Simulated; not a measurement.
Valence configurations of neutral astatine. Method: scalar-relativistic Kohn-Sham, PBE, spin-polarised, spherical densities, finite nucleus; open shells are filled with parallel spins first (spin-orbit coupling, left out, can overturn this in heavy ions); Fermi nuclear charge, rms radius 5.5391 fm; computed with a radial shooting solver on a logarithmic mesh with Libxc functionals. Energies are relative to [Hg] 6p5; eigenvalues in eV for spin up.

valence,E (eV),moment (Bohr magnetons),e(4f),e(5d),e(6p),e(6s)
[Hg] 6p5,0.000,1,-194.51,-39.666,-6.938,-19.586
[Xe] 4f14 5d10 6s1.5 6p5.5,6.376,1,-195.39,-40.498,-7.246,-20.126
[Xe] 4f14 5d10 6s1 6p6,12.793,1,-196.26,-41.319,-7.552,-20.657
[Xe] 4f14 5d9 6s2 6p6,34.690,1,-201.17,-44.624,-7.699,-21.377
[Xe] 4f13.5 5d9.5 6s2 6p6,114.77,1,-208.92,-45.511,-7.703,-21.435
[Xe] 4f13 5d10 6s2 6p6,197.81,1,-216.76,-46.399,-7.707,-21.491

NIST lists [Hg] 6p5 as the ground configuration; this level of theory agrees among the configurations tried. The energies are those of spherical high-spin densities, not of single terms.

Run times: 6 timed runs behind this took 0.28 to 0.39 s of wall time each (median 0.34 s), on one thread (processor not recorded).
